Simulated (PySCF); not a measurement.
**Working out the ionisation energy of Sb²⁺**

Sb²⁺ [Kr] 4d10 5s2 5p1 (2P) → Sb³⁺ [Kr] 4d10 5s2 (1S). Computed with PySCF 2.14 in x2c-TZVPPall (8s6p4d2f, 60 functions), with the spin-free X2C one-electron Hamiltonian (Gaussian nucleus). Frozen: [Ar] 3d10. Energies in hartree (1 hartree = 27.21139 eV):

```
            part  Sb²⁺ (lower)  Sb³⁺ (upper)
             UHF  -6477.048765  -6476.163171
CCSD correlation     -0.347792     -0.331772
             (T)     -0.006730     -0.006178
```

**Question.** What does Hartree-Fock give?

**Answer.** (-6476.163171) − (-6477.048765) = 0.885594 hartree = 24.098 eV.

**Question.** What do CCSD and CCSD(T) give?

**Answer.** The CCSD correlation energies differ by 0.016020 hartree = 0.436 eV and the triples by 0.000552 hartree = 0.015 eV, so CCSD gives 24.534 eV and CCSD(T) 24.549 eV.

Reference: 25.323 eV (measured; NIST Atomic Spectra Database, ionization energies), between the lowest levels; spin-orbit coupling is absent from the calculation.

What remains against the reference includes basis incompleteness, the frozen core and higher excitations.
